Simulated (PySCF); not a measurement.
B3LYP has the VWN-RPA correlation part, as in Gaussian. 

```xyz
10

C      1.5130    -0.2992    -0.4025
S      0.2750     0.9586    -0.8037
C     -0.9296     0.6532     0.5106
S     -1.7578    -0.9761     0.5128
H      2.2675    -0.2610    -1.1866
H      1.0547    -1.2869    -0.3889
H      1.9846    -0.0918     0.5582
H     -0.4535     0.7294     1.4883
H     -1.6685     1.4477     0.4304
H     -2.2853    -0.8738    -0.7185
```

Charge 0, multiplicity 1.

Task: Give the Mulliken and meta-Löwdin atomic charges from B3LYP-D3(BJ)/def2-TZVP (PySCF).

Result: 
| atom | Mulliken (e) | meta-Löwdin (e) |
|---|---|---|
| C1 | -0.34 | -0.40 |
| S2 | -0.07 | 0.07 |
| C3 | -0.20 | -0.33 |
| S4 | -0.19 | -0.08 |
| H5 | 0.13 | 0.14 |
| H6 | 0.14 | 0.13 |
| H7 | 0.12 | 0.12 |
| H8 | 0.13 | 0.13 |
| H9 | 0.15 | 0.14 |
| H10 | 0.13 | 0.09 |
